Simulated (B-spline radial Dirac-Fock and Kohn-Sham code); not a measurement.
**X-ray emission lines of Es³⁸⁺**

System: Es³⁸⁺ in the configuration 1s2 2s2 2p6 3s2 3p6 3d10 4s2 4p6 4d10 4f14 5s1.

Model: Dirac-Fock energy differences between relaxed states, corrected for Breit and QED terms. Program: an atomic code on a B-spline grid. A line energy is the difference of two single-hole energies; the list is a selection of electric-dipole transitions between resolved j subshells. Correlation energy is missing from these numbers.

| line | energy (keV) | wavelength (Å) |
| --- | --- | --- |
| K-N3 | 137.183 | 0.090379 |
| K-N2 | 136.817 | 0.090620 |
| K-M3 | 133.190 | 0.093088 |
| K-M2 | 131.885 | 0.094009 |
| K-L3 | 118.035 | 0.10504 |
| K-L2 | 112.548 | 0.11016 |
| L2-O1 | 25.668 | 0.48302 |
| L1-N3 | 25.557 | 0.48512 |
| L1-N2 | 25.192 | 0.49216 |
| L2-N4 | 24.939 | 0.49716 |
| L1-M3 | 21.565 | 0.57494 |
| L2-M4 | 21.284 | 0.58252 |

Values without a named source are computed, but for edge energies of neutral atoms, which are taken from tables.
